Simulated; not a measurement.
Ga4+, configuration [Ar] 3d8.5 4d0.5 (fractional occupations, a model configuration). Calculated with a radial shooting solver on a logarithmic mesh with Libxc functionals: scalar-relativistic Kohn-Sham, HCTH/407, spin-unpolarised, spherical densities, point nucleus.

Normalised radial functions P(r) = r R(r), r in bohr:

```
   r/bohr * 3p, o 4s, + 4d (the largest magnitude, 1.33, reaches the edge; | marks zero, & curves that meet)
  0.00186                             &o
 0.002442                             &o
 0.003205                             &o
 0.004207                             &o
 0.005521                             & o
 0.007247                             & o
 0.009513                             +*o
  0.01249                             +* o
  0.01652                             + *o
  0.02169                             + *o
  0.02846                             +  o*
  0.03736                             +  o *
  0.04904                             + o     *
  0.06437                             &          *
  0.08449                           o |+           *
   0.1109                        o    |+            *
   0.1456                       o     | +          *
   0.1911                         o   |  +    *
   0.2508                           *o|    +
   0.3292               *             |    o+
   0.4321      *                      |      + o
   0.5672  *                          |     + o
   0.7444      *                      | o+
   0.9771              *      o      +|
    1.293             o        *+     |
    1.697            o     +        * |
    2.228               +o           *|
    2.924                 +    o      *
    3.838                     +     o *
    5.037                          +  &
    6.612                            +&
    8.679                             &
```

3p: eigenvalue -165.05 eV, 1 radial node at r = 0.239 bohr, <r> = 0.664 bohr, 90 % of the charge inside 1.02 bohr. 4s (empty): eigenvalue -53.755 eV, 3 radial nodes at r = 0.0626, 0.258, 0.780 bohr, <r> = 1.78 bohr, 90 % of the charge inside 2.58 bohr. 4d: eigenvalue -27.445 eV, 1 radial node at r = 0.944 bohr, <r> = 2.66 bohr, 90 % of the charge inside 3.94 bohr.

The run behind this took 0.14 s of wall time on one thread of Arm Neoverse N1. The host was shared with other jobs.
